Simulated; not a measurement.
Results of a calculation; reference values are marked as such.
All-electron atom: Rf in [Rn] 5f14 6d2 7s2.

Code: a radial shooting solver on a logarithmic mesh with Libxc functionals. Model: scalar-relativistic Kohn-Sham, PBE, spin-unpolarised, spherical densities, point nucleus; hard spherical wall at 2 bohr.

Energy parts (eV):
part                       energy
total                 -1047691.74
kinetic                1325271.64
electron-nucleus      -2746223.16
Hartree                 389557.72
exchange-correlation    -16297.94

Orbitals (lengths in bohr, moments of r in powers of bohr; <r^-3> diverges for s and p1/2):
| orbital | occ. | eigenvalue (eV) | <r^4> | <r^-3> | <1/r> |
|---|---|---|---|---|---|
| 1s | 2 | -158229.5 | 9.732e-08 | - | 158.3 |
| 2s | 2 | -31025.25 | 0.00001247 | - | 37.29 |
| 2p | 6 | -24323.46 | 0.00001338 | 81820 | 28.35 |
| 3s | 2 | -8067.503 | 0.0004406 | - | 13.49 |
| 3p | 6 | -6259.933 | 0.0005953 | 20860 | 11.04 |
| 3d | 10 | -5005.995 | 0.0004703 | 2027 | 10.07 |
| 4s | 2 | -2141.134 | 0.008427 | - | 5.901 |
| 4p | 6 | -1555.699 | 0.01279 | 5836 | 4.959 |
| 4d | 10 | -1077.984 | 0.01565 | 528.4 | 4.461 |
| 4f | 14 | -607.2904 | 0.01528 | 122.8 | 4.117 |
| 5s | 2 | -451.2602 | 0.1339 | - | 2.742 |
| 5p | 6 | -263.2044 | 0.2406 | 1533 | 2.282 |
| 5d | 10 | -98.7189 | 0.4657 | 115.4 | 1.906 |
| 6s | 2 | -15.4934 | 2.156 | - | 1.203 |
| 6p | 6 | 35.7517 | 2.996 | 363.6 | 1.071 |
| 5f | 14 | 49.8020 | 1.277 | 15.84 | 1.411 |
| 6d | 2 | 94.2666 | 3.663 | 40.62 | 1.048 |
| 7s | 2 | 163.0667 | 4.120 | - | 1.198 |
| 6f | 0 | 171.9734 | 3.750 | 15.07 | 1.188 |
| 7p | 0 | 227.3872 | 4.031 | 623.5 | 1.228 |
| 7d | 0 | 302.3067 | 3.877 | 72.78 | 1.270 |

The highest occupied level is 7s at 163.07 eV. The density falls to 0.001 e/bohr^3 at r = 1.98 bohr. Summed over all electrons, <r^2> = 43.97 bohr^2, which gives a Langevin (diamagnetic) susceptibility term of -34.8 x 10^-6 cm^3/mol. The pressure on the wall is 31700 GPa.

Time and hardware: the run behind this took 0.35 s (wall time) on one thread (processor not recorded).
